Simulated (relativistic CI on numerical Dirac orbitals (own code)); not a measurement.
**One change at a time: Bk76+**

Base calculation: Dirac-Coulomb-Breit CI, orbitals from a KLI potential per configuration, a model potential for QED, unscaled Slater integrals.

Configuration list (outside the closed core [Ne]): 3s²3p⁶3d³, 3s²3p⁵3d⁴, 3s3p⁶3d⁴, 3s²3p⁶3d²4s, 3s²3p⁶3d²4p, 3s²3p⁶3d²4d, 3s²3p⁵3d³4s, 3s²3p⁶3d²4f, 3s²3p⁵3d³4p, 3s²3p⁶3d4s4p, 3s3p⁶3d³4s, 3s²3p⁶3d²5s, 3s3p⁶3d³4p, 3s²3p⁶3d²5p, 3p⁶3d⁴4p, 3s²3p⁶3d4p4d, 3s²3p⁶3d²5d, 3s²3p⁶3d²5f, 3s3p⁶3d²4s4p, 3p⁶3d⁵, 3p⁵3d⁶, 3p⁵3d⁵4s, 3s²3p⁶3d4s², 3s²3p⁶4s²4p, 3s²3p⁶4s²4d, 3p⁶3d⁴4s, 3p⁵3d⁴4s², 3s²3p⁶3d4s4d, 3s²3p⁶4s4p4d, 3s²3p⁶4s4d², 3s²3p⁵3d4s²4d, 3s²3p⁶3d4p², 3s²3p⁶4s4p², 3s²3p⁶4p³, 3s²3p⁶4p²4d, 3s²3p⁵3d4s4p², 3s3p⁶3d²4s², 3s3p⁶3d4s²4p, 3s3p⁶3d4s²4d. Double excitations out of closed p, d and f shells are left out; levels of such configurations are missing from the list, as are those of other unlisted configurations, and high levels can miss mixing partners. These lack a partner that the ground configuration has and come out too high: 3s²3p⁵3d³4p.

Variants: (1) QED terms removed. Shifts of the energy above 3s²3p⁶3d³ ²D3/2, in eV, for the lowest level and the first level of each name with at least 55 % of one term (blank where a level changes its place among those of its configuration and J or its character, or is not in the variant):

```tsv
Level	Base	Δ(1)
3s²3p⁶3d³ ²D3/2	0.000	0.000
3s²3p⁶3d³ ⁴F5/2	250.109	-0.587
3s²3p⁶3d³ ⁴F7/2	511.851	-1.173
3s²3p⁶3d³ ²H11/2	530.329	-1.174
3s²3p⁶3d³ ²F7/2	545.158	-1.169
3s²3p⁵3d⁴ ²K°15/2	926.401	+1.707
3s²3p⁵3d⁴ ²I°13/2	941.268	+1.706
```

At this charge energies of transitions that change n are usually good to better than 1 %, and those within a shell (Δn = 0) to a few per cent.

Ionisation energy from the two ground configurations alone: base 10071.7 eV. The NIST ASD value (theoretical) is 10070 eV.

LS names give the leading component of a level, which can be under half, so a name can repeat, a term be missing and a line seem to break the LS rules.

Of two timed runs behind this, the shorter needed 2.1 s of wall time and the longer 3.3 s, on one thread of Arm Neoverse V2. The hosts were shared, so the times are rough.
